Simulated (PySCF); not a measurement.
# A parent and its derivatives

The calculation used TDDFT wB97X-D/def2-SVPD, vertical, gas phase, core orbitals frozen in the response (PySCF 2.14.0, density-fitted response routines). Geometries: GFN2-xTB; one conformer of each isolated species. Triplets are in the Tamm–Dancoff approximation. 'Strongest' means the level of largest summed f among the lowest 8 singlets; it needn't be the same kind of state in each.

Parent: `O([SiH3])[Si](N)(N)CC`, with lowest singlet excitation energy 6.77 eV, mean static polarisability 92.0 au, oscillator strength of the strongest level 0.08, energy of the strongest computed level 7.04 eV. Its spectrum: 6.77 eV (f 0.044); 7.04 eV (f 0.076); 7.55 eV (f 0.000); 7.73 eV (f 0.001); 8.02 eV (f 0.002).

Problem. Give the shifts from the parent for: terminal Si group replaced by H (`CC[Si](N)(N)O`); C-C bond made double (`C=C[Si](N)(N)O[SiH3]`); ring closed by a new Si-C bond (`C[C@H]1[SiH2]O[Si]1(N)N`).

Solution. 

| change | SMILES | Δ S1 (eV) | Δ α (au) | Δ f (strongest) | Δ strongest (eV) |
| --- | --- | --- | --- | --- | --- |
| terminal Si group replaced by H | CC[Si](N)(N)O | -0.02 | -23.2 | 0.00 | +0.09 |
| C-C bond made double | C=C[Si](N)(N)O[SiH3] | -0.22 | 0.0 | +0.22 | +0.52 |
| ring closed by a new Si-C bond | C[C@H]1[SiH2]O[Si]1(N)N | -0.18 | -3.7 | +0.02 | -0.45 |

S1 falls most with C-C bond made double (-0.22 eV); all changes lower it. S1 is simply the lowest singlet of each species and needn't be the same kind of state throughout.

Lowest levels of each derivative:
- `CC[Si](N)(N)O`: 6.75 eV (f 0.035); 7.13 eV (f 0.079); 7.70 eV (f 0.029)
- `C=C[Si](N)(N)O[SiH3]`: 6.55 eV (f 0.019); 6.86 eV (f 0.018); 6.89 eV (f 0.074)
- `C[C@H]1[SiH2]O[Si]1(N)N`: 6.59 eV (f 0.092); 6.79 eV (f 0.032); 7.09 eV (f 0.028)

Without π bonds the low states are Rydberg-like; a valence basis with one diffuse set may place them up to an eV too high.

Time and hardware: 4 timed runs behind this (TDDFT wB97X-D/def2-SVPD; inputs of 16 to 19 atoms) needed 72 s to 2.1 min of wall time each, on one thread of Arm Neoverse N1. The hosts were shared, so the times are rough.
